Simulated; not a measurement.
Cu(PH3)(OMe) (CH6CuOP), 10 atoms. Hardware: 4 threads of AMD EPYC 7571 on a shared host.

Correlated methods freeze 16 core orbitals.

Question: How many basis functions does each of these runs have, and roughly what does it cost? PBE0-D4/def2-SVP, charge 0 singlet, energy with a search over starts; r2SCAN-D4/def2-TZVP, charge 0 singlet, energy, from earlier orbitals; PBE0-D4/def2-SVP, charge 0 singlet, relaxation, 5 steps; CCSD(T)/def2-TZVP, charge 0 singlet, energy, from earlier orbitals; PBE-D4/def2-TZVP, charge 1 doublet, energy, from earlier orbitals; HSE06-D4/def2-TZVP, charge 0 singlet, energy, from earlier orbitals; PBE0-D4/def2-TZVP, charge 1 doublet at the geometry of the charge 0 singlet, energy, from earlier orbitals; RPA@PBE/def2-TZVP, charge 0 singlet, energy, from earlier orbitals; r2SCAN0-D4/def2-TZVP, charge 0 singlet, energy, from earlier orbitals; PBE-D4/def2-SVP, charge 0 singlet, energy, from earlier orbitals; r2SCAN-D4/def2-TZVP, charge 1 doublet at the geometry of the charge 0 singlet, energy, from earlier orbitals; PBE0-D4/def2-TZVP, charge 0 singlet, energy, from earlier orbitals.

Answer: Other jobs shared the machine, so times can vary by a factor of up to 3. A dash marks memory too small to be measured apart from the calling script's.

```tsv
run	functions	fitting or Cholesky vectors	wall time	peak host memory (GiB)
PBE-D4/def2-SVP, charge 0 singlet, energy, from earlier orbitals	107	1240	1.9 s	–
PBE0-D4/def2-SVP, charge 0 singlet, energy with a search over starts	107	1096	3.5 s	–
PBE0-D4/def2-TZVP, charge 0 singlet, energy, from earlier orbitals	180	1419	6 s	–
HSE06-D4/def2-TZVP, charge 0 singlet, energy, from earlier orbitals	180	1419	6 s	–
PBE-D4/def2-TZVP, charge 1 doublet, energy, from earlier orbitals	180	1318	6.5 s	–
r2SCAN-D4/def2-TZVP, charge 0 singlet, energy, from earlier orbitals	180	1318	7 s	–
RPA@PBE/def2-TZVP, charge 0 singlet, energy, from earlier orbitals	180	1392	8 s	–
r2SCAN0-D4/def2-TZVP, charge 0 singlet, energy, from earlier orbitals	180	1419	8.5 s	–
PBE0-D4/def2-SVP, charge 0 singlet, relaxation, 5 steps	107	1186	25 s	–
PBE0-D4/def2-TZVP, charge 1 doublet at the geometry of the charge 0 singlet, energy, from earlier orbitals	180	1419	27 s	0.94
r2SCAN-D4/def2-TZVP, charge 1 doublet at the geometry of the charge 0 singlet, energy, from earlier orbitals	180	1318	29 s	0.56
CCSD(T)/def2-TZVP, charge 0 singlet, energy, from earlier orbitals	180	1392	93 s	1.8
```
